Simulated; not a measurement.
# Strength of the Si–C bond: C3H5ClSi → C2H2ClSi + CH3

Species: C3H5ClSi `C#C[SiH](C)Cl`, singlet; C2H2ClSi `C#C[SiH]Cl`, doublet; CH3 (methyl radical) `[CH3]`, doublet. 

Shapes, held fixed at every level: PBE0-D4/def2-TZVP. Programs: an electronic-structure code. The zero-point and thermal change to 298 K, harmonic and unscaled (PBE0-D4/def2-TZVP), is -16.5 kJ/mol.

Problem. Estimate ΔH(298 K) of this reaction.

Solution. The highest level, CCSD(T)/CBS estimate, gives ΔH(298 K) = +389.1 kJ/mol; the levels span +360.6 to +423.8. The column of differences is taken from that level and isn't an error. No measured value is set beside it here. Spin contamination: C2H2ClSi (⟨S²⟩ up to 0.83). Open shells run unrestricted unless RO is named. The CBS estimate extrapolates MP2 from def2-TZVPP and def2-QZVPP and adds CCSD(T) − MP2 in the triple-zeta set, cores frozen.

```csv
level,kind,ΔH(298 K) (kJ/mol),less CCSD(T)/CBS estimate
SPW92/def2-TZVPP,LDA,+423.8,+34.7
PBE-D4/def2-TZVPP,GGA,+366.4,-22.7
BHLYP-D4/def2-TZVPP,global hybrid,+363.6,-25.5
PBE0-D4/def2-TZVPP,global hybrid,+369.9,-19.2
MP2/def2-SVP,perturbation theory,+392.7,+3.6
CCSD/def2-SVP,coupled cluster or CI,+360.6,-28.5
CCSD/def2-TZVPP,coupled cluster or CI,+370.7,-18.4
CCSD(T)/CBS estimate,coupled cluster or CI,+389.1,0.0
```

Time and hardware: 21 of the runs behind this (inputs of 4 to 10 atoms) took 0.25 s to 3.6 min of wall time each (median 2.5 s), on 2 to 4 threads (processor not recorded). For example: PBE-D4/def2-TZVPP single point (3 runs), 0.45 to 6 s each; PBE0-D4/def2-TZVP vibrational analysis (3 runs), 3.1 s to 2.8 min each. The times give a sense of scale, and aren't a controlled comparison. The program was a development build.
